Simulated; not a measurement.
Results of a calculation; reference values are marked as such.
The berkelium ion Bk+ inside a hard spherical wall (all orbitals vanish at R), configuration held at [Rn] 5f9 7s1 and not refilled when levels cross. Level of theory: scalar-relativistic Kohn-Sham, LDA (Slater exchange, Perdew-Wang correlation), spin-polarised, spherical densities, finite nucleus; open shells are filled with parallel spins first (spin-orbit coupling, left out, can overturn this in heavy ions); Fermi nuclear charge, rms radius 5.82 fm (estimated from 0.836 A^(1/3) + 0.57 fm) (a radial shooting solver on a logarithmic mesh with Libxc functionals). Eigenvalues in eV for spin up, with the zero of energy where the potential of the charges vanishes at infinity; a dash marks a level that is unbound or too diffuse for the functional's potential to be trusted. A positive occupied level is held by the wall or, in an anion where self-interaction has pushed it up, behind a barrier. The pressure on the wall is -dE/dV.

[
 {"R (bohr)": "free", "E (hartree)": "-32032.4866", "kinetic (hartree)": "38508.616", "e(6s)": "-62.143", "e(6p)": "-31.310", "e(5f)": "-11.349", "e(7s)": "-9.912", "e(6d, empty)": "-7.266", "e(7p, empty)": "-5.481", "pressure (GPa)": "0"},
 {"R (bohr)": "20", "E (hartree)": "-32032.4866", "kinetic (hartree)": "38508.616", "e(6s)": "-62.143", "e(6p)": "-31.310", "e(5f)": "-11.349", "e(7s)": "-9.912", "e(6d, empty)": "-7.266", "e(7p, empty)": "-5.481", "pressure (GPa)": "< 0.0001"},
 {"R (bohr)": "12", "E (hartree)": "-32032.4866", "kinetic (hartree)": "38508.616", "e(6s)": "-62.142", "e(6p)": "-31.309", "e(5f)": "-11.348", "e(7s)": "-9.911", "e(6d, empty)": "-7.265", "e(7p, empty)": "-5.469", "pressure (GPa)": "0.000193"},
 {"R (bohr)": "10", "E (hartree)": "-32032.4865", "kinetic (hartree)": "38508.618", "e(6s)": "-62.133", "e(6p)": "-31.300", "e(5f)": "-11.339", "e(7s)": "-9.902", "e(6d, empty)": "-7.254", "e(7p, empty)": "-5.397", "pressure (GPa)": "0.00490"},
 {"R (bohr)": "8", "E (hartree)": "-32032.4843", "kinetic (hartree)": "38508.641", "e(6s)": "-62.046", "e(6p)": "-31.217", "e(5f)": "-11.254", "e(7s)": "-9.794", "e(6d, empty)": "-7.154", "e(7p, empty)": "-4.955", "pressure (GPa)": "0.111"},
 {"R (bohr)": "4", "E (hartree)": "-32032.0723", "kinetic (hartree)": "38510.875", "e(6s)": "-58.191", "e(6p)": "-27.662", "e(5f)": "-7.181", "e(7s)": "0.581", "e(6d, empty)": "-1.127", "e(7p, empty)": "14.012", "pressure (GPa)": "91.3"},
 {"R (bohr)": "3.5", "E (hartree)": "-32031.5674", "kinetic (hartree)": "38513.429", "e(6s)": "-55.309", "e(6p)": "-24.796", "e(5f)": "-3.929", "e(7s)": "9.891", "e(6d, empty)": "3.762", "e(7p, empty)": "27.973", "pressure (GPa)": "296"}
]

Run times: 7 timed runs behind this took 0.53 to 0.63 s of wall time each (median 0.57 s), on one thread (processor not recorded).
